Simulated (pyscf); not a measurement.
Single points on ωB97X-D3(BJ)/def2-SVP structures (PySCF, gas phase). MP2 and CC: frozen core, UHF for open shells. ΔMP2 is the change of the MP2 total energy from the triple- to the quadruple-zeta basis.

Question: Estimate the classical barrier height and the reaction energy of SnH₄ (SMILES [SnH4]) + GeH₂ (SMILES [GeH2]) [singlet] -> SnH₂ (SMILES [SnH2]) [singlet] + GeH₄ (SMILES [GeH4]) at CCSD(T)/def2-TZVPP + ΔMP2(QZVPP). The step is the direct transfer of two hydrogens over one saddle, not insertion to H₃Ge–SnH₃ followed by elimination. It runs on the singlet surface, breaks H–Sn, H–Sn and forms Ge–H, Ge–H; take the separated reactants as zero.

Answer: ΔE‡ = 12.4 kcal/mol, ΔE = -22.2 kcal/mol. Zero-point energy shifts the barrier by +1.5 kcal/mol. It is a concerted two-bond exchange, with an imaginary mode of 1061i cm⁻¹. On the reactant side the descent ends in an adduct with a Ge–Sn, Ge–H contact, 15.5 kcal/mol under the separated species and 30.2 kcal/mol under the saddle at ωB97X-D3(BJ)/def2-TZVP. On the product side the descent ends in a bound adduct, 8.3 kcal/mol under the separated species and 44.0 kcal/mol under the saddle at ωB97X-D3(BJ)/def2-TZVP. What is counted as formed (Ge–H) is already present as a longer contact in the reactant adduct; forming that adduct is a step of its own. At ωB97X-D3(BJ)/def2-TZVP the barrier from the zero used here is 14.7 kcal/mol. This barrier is for the direct exchange only and need not limit the overall reaction: the saddle for splitting H₃Ge–SnH₃ into SnH₂ and GeH₄ lies below the separated reactants at ωB97X-D3(BJ)/def2-SVP. The CCSD(T) − MP2 part came from the unnamed code, without density fitting, on the same reference. The frozen core leaves the outer d or s,p core shells of the metals and heavy elements correlated in the MP2 and CC values, and def2-TZVPP describes them poorly, which can shift differences by a few kcal/mol. Elements up to Kr have no core potential and no relativistic terms here. Elements past Kr carry the def2 core potentials, without spin-orbit coupling.
